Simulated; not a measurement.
Starting geometry of a relaxation: [BCl4]−, start shape: square planar.

```xyz
5

B      0.0000     0.0000     0.0000
Cl     1.9051     0.0000     0.0000
Cl     0.0000     1.9051     0.0000
Cl    -1.9051     0.0000     0.0000
Cl     0.0000    -1.9051     0.0000
```
Charge -1, spin multiplicity 1.

Level of theory: PBE0-D3(BJ)/def2-TZVPD, restricted.

After 4 energy evaluations the energy has fallen by 4.16 kcal/mol and the intended bonds are there, in a shape that is square planar. The end point (D4h): saddle of order 2, 157i, 76i cm⁻¹. The lowest imaginary mode moves mainly Cl2, Cl3, Cl4, Cl5. The symmetry of the start probably held the run here.
Pushed off the saddle, the structure relaxes by a further 82.6 kcal/mol and now the bonds are those of the previous point, in a shape that is tetrahedral (now against before: B–Cl 1.86 against 1.97 Å; sorted bond angles differing by up to 71°). The end point (Td): minimum.

Final geometry:
```xyz
5

B      0.0000     0.0000     0.0000
Cl     1.5196     0.0000    -1.0745
Cl     0.0000     1.5196     1.0745
Cl    -1.5196     0.0000    -1.0745
Cl     0.0000    -1.5196     1.0745
```

Bonds are judged by distance (1.2 times the sum of covalent radii, 1.32 for bridging hydrogen, 1.5 where pieces are held stiffly; atoms across a flat four-ring of two O, N, S or halogen bridges, and doubly bridged s-block atoms, are not joined).
